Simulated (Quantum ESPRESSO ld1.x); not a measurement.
Cm9+, configuration [Hg] 5f5 6p2 (the NIST ground configuration). Method: scalar-relativistic Kohn-Sham, LDA (Slater exchange, Perdew-Zunger correlation), spin-polarised, spherical densities, point nucleus; open shells are filled with parallel spins first; computed with ld1.x of Quantum ESPRESSO 7.5.

Radial electron density D(r) = 4 pi r^2 rho(r):

r (bohr)  D(r) (e/bohr)  spin D(r)
0.00093           25.65  -0.000163
0.001074          30.61  -0.000187
0.00124           36.37  -0.000211
0.001432          42.99  -0.000231
0.001654          50.52  -0.000244
0.001911          58.97  -0.000241
0.002207          68.29  -0.000211
0.002548          78.38  -0.000135
0.002943          89.02  0.0000139
0.003399          99.92   0.000277
0.003925          110.6   0.000713
0.004533          120.6    0.00141
0.005235          129.2    0.00249
0.006046          135.8    0.00411
0.006982          139.8    0.00649
0.008064          140.7    0.00990
0.009313          138.6     0.0146
0.01076           134.2     0.0210
0.01242           128.7     0.0293
0.01435           124.1     0.0395
0.01657           122.7     0.0512
0.01913           126.7     0.0632
0.0221            136.9     0.0737
0.02552           152.5     0.0797
0.02947           170.2     0.0779
0.03404           184.8     0.0658
0.03931           191.2     0.0438
0.0454            186.5     0.0178
0.05201           173.9    0.00138
0.06006           158.9    0.00998
0.06937           151.5     0.0627
0.08011           157.1      0.167
0.09252           172.3      0.315
0.1068            184.4      0.490
0.1234            180.6      0.685
0.1425            158.6      0.925
0.1646            131.2       1.24
0.1901            116.6       1.59
0.2195            121.5       1.82
0.2535            133.6       1.68
0.2928            133.4       1.09
0.3381            112.9      0.351
0.3905            82.26     0.0190
0.451             58.03      0.540
0.5208            47.36       1.85
0.6015            44.87       3.42
0.6946            41.84       4.73
0.8022            34.86       5.63
0.9265            26.04       6.16
1.07              18.22       6.28
1.236             12.30       5.75
1.427             7.800       4.52
1.648             4.365       2.92
1.903             2.015       1.49
2.198            0.7259      0.578
2.539            0.1945      0.164
2.932           0.03702     0.0328
3.386          0.004769    0.00439
3.91          0.0003932   0.000372

D(r) has 4 maxima, at r = 0.00781, 0.0396, 0.112, 0.272 bohr, and minima at 0.0162, 0.0705, 0.196 bohr, inside which lie 1.83, 10.82, 30.23 electrons.

Time and hardware: the run behind this took 3 s of wall time on one thread (processor not recorded).
